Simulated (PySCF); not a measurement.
Stepwise substitution at one centre (Sn NH2-C2H5). Gas-phase values, no solvent. One relaxed conformer stands for each flexible species; it need not be the lowest. Strings in code marks are SMILES.

Method: PySCF 2.14.0 with r2SCAN-D4/def2-TZVP // r2SCAN-D4/def2-SVP. All candidates: neutral, multiplicity 1. Excitations are Tamm–Dancoff values on a coarser integration grid. The basis has no diffuse functions, so Rydberg states are missing or too high.

| Quantity | Value |
|---|---|
| S1 excitation (TDA) | 5.55 eV |
| HOMO | -5.71 eV |
| HOMO–LUMO gap | 5.32 eV |

Problem. Which member has these values?
A) `C[CH2][Sn]([CH2]C)([CH2]C)[CH2]C`
B) `C[CH2][Sn]([NH2])([NH2])[CH2]C`
C) `C[CH2][Sn]([NH2])([NH2])[NH2]`

Solution. B, `C[CH2][Sn]([NH2])([NH2])[CH2]C`. The others give `C[CH2][Sn]([NH2])([NH2])[NH2]`: 5.38 eV, -5.85 eV, 5.17 eV; `C[CH2][Sn]([CH2]C)([CH2]C)[CH2]C`: 6.48 eV, -6.08 eV, 6.34 eV
